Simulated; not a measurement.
Values are calculated unless marked as measured or tabulated.
Problem. All-electron atom: Md20+ in [Hg] 5f1. Level of theory: scalar-relativistic Kohn-Sham, BLYP, spin-polarised, spherical densities, finite nucleus; open shells are filled with parallel spins first (spin-orbit coupling, left out, can overturn this in heavy ions); Fermi nuclear charge, rms radius 5.89 fm (estimated from 0.836 A^(1/3) + 0.57 fm) (a radial shooting solver on a logarithmic mesh with Libxc functionals). Some entries of the table are withheld. Estimate them.

| orbital | occ. | eigenvalue (hartree) | <1/r> (bohr^-1) |
|---|---|---|---|
| 1s down | 1 | -5390.447 | 146.7 |
| 1s up | 1 | -5390.447 | 146.7 |
| 2s up | 1 | -1059.648 | 34.66 |
| 2s down | 1 | -1059.648 | 34.66 |
| 2p up | 3 | -851.1922 | 27.27 |
| 2p down | 3 | -851.1919 | 27.27 |
| 3s up | 1 | -287.8864 | 12.64 |
| 3s down | 1 | -287.8763 | 12.64 |
| 3p up | 3 | -231.2137 | 10.60 |
| 3p down | 3 | -231.2030 | 10.60 |
| 3d up | 5 | -188.9589 | 9.714 |
| 3d down | 5 | -188.9504 | 9.714 |
| 4s up | 1 | -89.31130 | 5.554 |
| 4s down | 1 | -89.30523 | 5.554 |
| 4p up | 3 | -70.82385 | 4.752 |
| 4p down | 3 | -70.81867 | 4.752 |
| 4d up | 5 | -54.70258 | 4.288 |
| 4d down | 5 | -54.69660 | 4.288 |
| 4f up | 7 | -38.56605 | 3.955 |
| 4f down | 7 | -38.55649 | 3.955 |
| 5s up | 1 | -32.88906 | 2.624 |
| 5s down | 1 | -32.85814 | 2.626 |
| 5p up | 3 | (1) | 2.257 |
| 5p down | 3 | (2) | 2.258 |
| 5d up | 5 | -20.84329 | (3) |
| 5d down | 5 | -20.80161 | (4) |
| 6s up | 1 | -15.92790 | 1.376 |
| 6s down | 1 | -15.89198 | 1.374 |
| 5f up | 1 | -15.09136 | 1.663 |
| 5f down | 0 | -15.04845 | 1.663 |

Solution. 
(1) 5p up eigenvalue (hartree): -26.71474
(2) 5p down eigenvalue (hartree): -26.67692
(3) 5d up <1/r> (bohr^-1): 1.969
(4) 5d down <1/r> (bohr^-1): 1.970

The run behind this took 0.32 s (wall time) on one thread (processor not recorded).
